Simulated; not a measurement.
`BC1BOCO1`. Charge 0, multiplicity 1. All single points use the PBE0-D4/def2-TZVP geometry.

```xyz
12

B    -1.323   -1.468   -0.076
C    -0.023   -0.664    0.032
B    -0.077    0.512    1.097
O     0.505    1.585    0.527
C     1.013    1.218   -0.754
O     0.387    0.041   -1.145
H    -1.620   -2.175    0.842
H    -2.043   -1.370   -1.023
H     0.785   -1.325    0.414
H    -0.492    0.546    2.211
H     2.101    1.094   -0.650
H     0.787    2.006   -1.476
```

**Question.** What is the dipole moment at B3LYP/def2-TZVPP? (Estimate.)

**Answer.** The program gave: 1.02 D, with components (0.97, -0.06, 0.32) D in this frame, pointing from negative to positive charge.

**Question.** And with PBE, r2SCAN, ωB97M-V? (Estimate.)

**Answer.** Computed: PBE 1.10 D, r2SCAN 1.05 D, ωB97M-V 1.02 D.

**Question.** Give the Mulliken charges with B3LYP, PBE, r2SCAN in def2-TZVPP. (An estimate is asked.)

**Answer.** The program gave:
```
atom  B3LYP    PBE  r2SCAN
  B1  -0.12  -0.10   -0.04
  C2   0.09   0.07    0.07
  B3   0.06   0.03    0.10
  O4  -0.27  -0.20   -0.28
  C5   0.17   0.12    0.27
  O6  -0.32  -0.25   -0.32
  H7   0.04   0.02    0.01
  H8   0.05   0.03    0.02
  H9   0.08   0.08    0.06
 H10   0.05   0.03    0.02
 H11   0.08   0.07    0.04
 H12   0.11   0.10    0.05
```

B3LYP here is the variant with VWN-RPA as its local correlation; programs differ in this.

Wall times of runs on this molecule (12 atoms): PBE0-D4/def2-TZVPP single point, 3.1 s; wB97M-V/def2-TZVPP single point, 13 s; PBE0-D4/def2-TZVP relaxation, 40 s. They ran on 4 threads of Arm Neoverse V1. The hosts were shared, and the program was a development build.
